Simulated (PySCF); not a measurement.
C4H4, SMILES C=C1C=C1. Heavy atoms are numbered as in [CH2:1]=[C:2]1[CH:3]=[CH:4]1. Hydrogens are named by the atom that carries them.

Coordinates come from a B3LYP-D3(BJ)/def2-SVP optimisation.

Calculation: r2SCAN/def2-TZVPD (PySCF).

Mulliken values depend strongly on the basis, most of all with diffuse functions as here. Atomic charges (e), one atom of each kind:

```json
[
 {"atom": "C1 (CH2)", "Mulliken": "-0.77", "meta-Löwdin": "[?]", "IAO": "-0.47"},
 {"atom": "C2", "Mulliken": "0.67", "meta-Löwdin": "0.05", "IAO": "0.04"},
 {"atom": "C3 (CH)", "Mulliken": "-0.34", "meta-Löwdin": "[?]", "IAO": "-0.12"},
 {"atom": "H on C1", "Mulliken": "0.19", "meta-Löwdin": "[?]", "IAO": "0.15"},
 {"atom": "H on C3", "Mulliken": "0.20", "meta-Löwdin": "0.15", "IAO": "0.18"}
]
```

Problem. Complete the blanks. (An estimate is asked for; the answer gives what the named calculation found.)

Solution. 
- C1 (CH2), meta-Löwdin: -0.41
- C3 (CH), meta-Löwdin: -0.09
- H on C1, meta-Löwdin: 0.12
